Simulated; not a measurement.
A nucleus of charge 88.8 with 88 electrons, configuration [Rn] 7s2.

All-electron calculation, Dirac Kohn-Sham, PBE, spin-unpolarised, spherical densities, finite nucleus; Fermi nuclear charge, rms radius 5.7211 fm. Program: a radial shooting solver on a logarithmic mesh with Libxc functionals.

Energy parts (hartree):
part                       energy
total                 -25625.0995
kinetic                30789.9561
electron-nucleus      -65587.9237
Hartree                 9621.2823
exchange-correlation    -448.4142

Orbitals (lengths in bohr, moments of r in powers of bohr; r(max) is where P^2 peaks):
| orbital | occ. | eigenvalue (hartree) | <1/r> | r(max) |
|---|---|---|---|---|
| 1s1/2 | 2 | -3902.230 | 115.1 | 0.008650 |
| 2s1/2 | 2 | -719.2054 | 28.90 | 0.05122 |
| 2p1/2 | 2 | -693.2675 | 28.88 | 0.03686 |
| 2p3/2 | 4 | -575.1605 | 21.87 | 0.04538 |
| 3s1/2 | 2 | -179.2780 | 10.55 | 0.1443 |
| 3p1/2 | 2 | -167.3727 | 10.47 | 0.1338 |
| 3p3/2 | 4 | -140.4222 | 8.624 | 0.1508 |
| 3d3/2 | 4 | -121.1124 | 8.527 | 0.1164 |
| 3d5/2 | 6 | -115.5454 | 8.141 | 0.1209 |
| 4s1/2 | 2 | -44.57391 | 4.515 | 0.3221 |
| 4p1/2 | 2 | -39.24613 | 4.407 | 0.3183 |
| 4p3/2 | 4 | -32.35141 | 3.772 | 0.3518 |
| 4d3/2 | 4 | -23.73820 | 3.587 | 0.3404 |
| 4d5/2 | 6 | -22.45916 | 3.452 | 0.3502 |
| 4f5/2 | 6 | -11.17583 | 3.167 | 0.3011 |
| 4f7/2 | 8 | -10.85451 | 3.116 | 0.3055 |
| 5s1/2 | 2 | -9.65362 | 1.969 | 0.6783 |
| 5p1/2 | 2 | -7.65019 | 1.857 | 0.7011 |
| 5p3/2 | 4 | -6.11108 | 1.624 | 0.7733 |
| 5d3/2 | 4 | -3.18415 | 1.392 | 0.8486 |
| 5d5/2 | 6 | -2.96208 | 1.343 | 0.8732 |
| 6s1/2 | 2 | -1.64143 | 0.8180 | 1.476 |
| 6p1/2 | 2 | -1.08890 | 0.7181 | 1.625 |
| 6p3/2 | 4 | -0.84734 | 0.6258 | 1.819 |
| 7s1/2 | 2 | -0.29183 | 0.3090 | 3.645 |

The highest occupied level is 7s1/2 at -7.941 eV. The density falls to 0.001 e/bohr^3 at r = 5.22 bohr. Summed over all electrons, <r^2> = 91.13 bohr^2, which gives a Langevin (diamagnetic) susceptibility term of -72.2 x 10^-6 cm^3/mol.

Cost: the run behind this needed 0.2 s of wall time on one thread (processor not recorded).
